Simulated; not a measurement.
Effect of the nuclear size on neutral roentgenium, [Rn] 5f14 6d10 7s1. All-electron calculation, Dirac Kohn-Sham, PBE, spin-unpolarised, spherical densities, finite nucleus; Fermi nuclear charge, rms radius 6.05 fm. Program: a radial shooting solver on a logarithmic mesh with Libxc functionals. The rms radius is varied about that value; shifts are against it.

rms radius (fm)  total energy shift (eV)  density at nucleus (e/bohr^3)  1s1/2 shift (meV)  2s1/2 shift (meV)  6s1/2 shift (meV)  6p1/2 shift (meV)  7s1/2 shift (meV)  6d5/2 shift (meV)  7p1/2 (empty) shift (meV)
5.2896                              -578                      3.614e+07            -207000             -43600               -216              -30.9              -22.8               4.07                     -0.915
5.5378                              -391                      3.467e+07            -140000             -29500               -146              -20.9              -15.4               2.75                     -0.620
6.0522                                 0                      3.199e+07              0.000              0.000              0.000              0.000              0.000              0.000                      0.000
6.4032                               269                      3.039e+07              96100              20200                100               14.4               10.6              -1.89                      0.429
7.5471                              1150                      2.617e+07             413000              86700                429               62.3               45.3              -8.13                       1.85

Slopes of the eigenvalues against <r^2> in GHz/fm^2, as finite differences over the two radii next to the reference (eigenvalue slopes, not the field-shift constants of lines): 1s1/2 5520000, 2s1/2 1160000, 6s1/2 5760, 6p1/2 827, 7s1/2 609, 6d5/2 -109, 7p1/2 (empty) 24.5.

Cost: 5 timed runs behind this took 0.18 s of wall time each, on one thread (processor not recorded).
